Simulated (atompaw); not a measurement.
## What one change does to a pseudopotential (radium, PAW (atompaw))

* Element: Ra (Z = 88)
* Generator: atompaw 4.2.0.5
* Type: PAW
* Functional: PBEsol
* Relativity: scalar-relativistic
* Frozen core: [Rn]
* Valence charge: 2
* Reference configuration: 6d0 7s2 7p0
* Partial waves: 7s (bound): rc 3.00 bohr; 7s channel at 2.1 Ry: rc 3.00 bohr; 7p (bound, empty): rc 3.00 bohr; 7p channel at 2.2 Ry: rc 3.00 bohr; 6d (bound, empty): rc 3.00 bohr; 6d channel at 1.5 Ry: rc 3.00 bohr
* Local potential: bessel scheme, radius 2.10 bohr
* Core correction: smooth core density matched at 2.55 bohr
* Augmentation charge: besselshape compensation charge, radius 2.20 bohr; PAW radius 3.00 bohr; waves and projectors: custom rrkj gramschmidtortho

Change: local potential ultrasoft scheme with l = 3 at 0 Ry, radius 2.10 bohr.

Cutoffs: the cutoffs (Ry, on a coarse ladder) from which the occupation-weighted sum of valence levels, in a spherical-Bessel basis at the reference potential, stays within 10 and 1 mRy of its value at 400 Ry; they do not see the model core or the augmentation charge, which bear on the density cutoff.

What does the change do?

Both files are so soft that the ladder of cutoffs tells neither apart; both files keep a bound ghost (p, s); the range in which the p phases agree narrows (upper end 4.9 → 1.3).

```tsv
quantity	base	changed
cutoff, loose	10 Ry	10 Ry
cutoff, tight	12 Ry	12 Ry
bound ghosts	s, p	s, p
s: phases at 3.02 bohr within 0.05 rad from the reference energy up to (Ry; the scan ends near 5)	4.0	to the end of the scan
p: phases at 3.02 bohr within 0.05 rad from the reference energy up to (Ry; the scan ends near 5)	4.9	1.3
d: phases at 3.02 bohr within 0.05 rad from the reference energy up to (Ry; the scan ends near 5)	3.5	3.4
lowest overlap eigenvalue by channel	s 0.03, p 0.25, d 0.71	s 0.00, p 0.21, d 0.54
```

 A true bound ghost makes a file unfit for plane-wave use even where its test errors are small: the radial tests pick states by their node count and pass the ghost by. The cutoffs see the waves, projectors and local potential, not the compensation charge or the core.

Time and hardware: two timed runs behind this took 14 s of wall time each, on one thread (processor not recorded).
